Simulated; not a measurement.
Coherent X-ray form factor from a spherical all-electron density. Method: non-relativistic Kohn-Sham, PBE, spin-polarised, spherical densities, point nucleus; computed with a radial shooting solver on a logarithmic mesh with Libxc functionals.

| sin(theta)/lambda (1/angstrom) | f0 (electrons) |
|---|---|
| 0.05 | 83.411 |
| 0.1 | 81.717 |
| 0.15 | 79.118 |
| 0.2 | 75.891 |
| 0.25 | 72.321 |
| 0.3 | 68.654 |
| 0.4 | 61.655 |
| 0.5 | 55.499 |
| 0.6 | 50.176 |
| 0.8 | 41.551 |
| 1 | 35.082 |
| 1.25 | 28.884 |
| 1.5 | 23.852 |
| 2 | 16.918 |

The species is in the configuration that NIST lists as its ground one. Which atom or ion scatters so?

Answer. The neptunium ion Np9+, [Hg] 5f1 6p3. Extrapolating in s^2 from the first two rows gives f0(0) = 84.0, near the electron count 84; among species with that count, the fall with angle is slower the higher Z, and the table is that of Z = 93.

Timing: the run behind this took 0.28 s on one thread (processor not recorded).
